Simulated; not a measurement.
Consider the formal exchange of groups at a Ge–C bond: `O[C](F)(F)[GeH3]` + `FC1O[SiH2]1` → `F[C@H]1O[Si@H]1[GeH3]` + `OC(F)F`.

Calculated with an electronic-structure code (gas phase, PBE0-D4/def2-TZVP geometries, no zero-point term in ΔE). CCSD(T)/CBS adds triple-zeta CCSD(T) − MP2 to the extrapolated MP2 energy (def2 sets, frozen cores). For Ge outer-core shells are correlated without core-valence functions, which leaves a few kJ/mol of doubt a bond. Scalar relativity is left out up to krypton. One conformer a species, not always the lowest.

`O[C](F)(F)[GeH3]`:

```xyz
9

O    -1.511   -0.900   -0.279
C    -0.212   -0.835    0.134
F     0.425   -1.830   -0.510
F    -0.144   -1.128    1.470
Ge    0.716    0.917   -0.197
H    -2.024   -0.241    0.199
H     0.809    1.126   -1.711
H     2.101    0.885    0.454
H    -0.161    2.006    0.441
```

`FC1O[SiH2]1`:

Z-matrix (Å, degrees):
```
C
O 1 1.418
Si 1 1.819 2 61.0
F 1 1.360 2 112.6 3 113.9
H 1 1.089 2 113.7 3 -121.2
H 3 1.476 1 120.6 2 99.0
H 3 1.478 1 123.6 2 -96.1
```

`F[C@H]1O[Si@H]1[GeH3]`:

Cartesian coordinates in Å:
```
F 1.299 -1.990 -0.252
C 0.810 -1.161 -1.215
O -0.597 -1.177 -1.284
Si -0.101 0.358 -0.768
Ge -0.532 0.888 1.500
H 1.304 -1.381 -2.161
H -0.311 1.432 -1.773
H -0.092 -0.282 2.384
H -2.031 1.159 1.695
H 0.251 2.156 1.873
```

`OC(F)F`:

```xyz
6

O     0.859   -0.655   -0.139
C    -0.144    0.241   -0.190
F    -0.075    1.122    0.838
F    -1.353   -0.362   -0.075
H     0.811   -1.129    0.701
H    -0.098    0.783   -1.135
```

```tsv
level	ΔE (kJ/mol)
HF/def2-TZVPP	-76.3
SCS-MP2/def2-TZVPP	-71.4
CCSD/def2-TZVPP	-74.9
HF/CBS(def2)	-75.3
```

What does CCSD(T)/CBS give? (Estimate.)

The program gave: -73.6 kJ/mol. The listed levels differ from it by -2.7, 2.2, -1.3, -1.7 kJ/mol.

Largest T1 diagnostic among the species: 0.015.

From PBE to PBE0 (25 % exact exchange), in def2-TZVPP and without D4, ΔE moves by −3.7 kJ/mol.

CCSD(T)/CBS has its own doubt, a few kJ/mol and more with outer-core shells, so smaller differences from it don't rank the levels.

Wall times of runs on species here (6 to 10 atoms): PBE0-D4/def2-TZVPP single point (4 runs), 1.4 to 3.9 s each; PBE0-D4/def2-TZVP relaxation (4 runs), 12 to 77 s each; PBE0-D4/def2-TZVP vibrational analysis (3 runs), 39 s to 3 min each; CCSD(T)/def2-TZVPP single point (4 runs), 18 s to 4.1 min each. They ran on 2 to 4 threads of Arm Neoverse V1 (where recorded). Some hosts were shared, so the times are rough. The program was a development build.
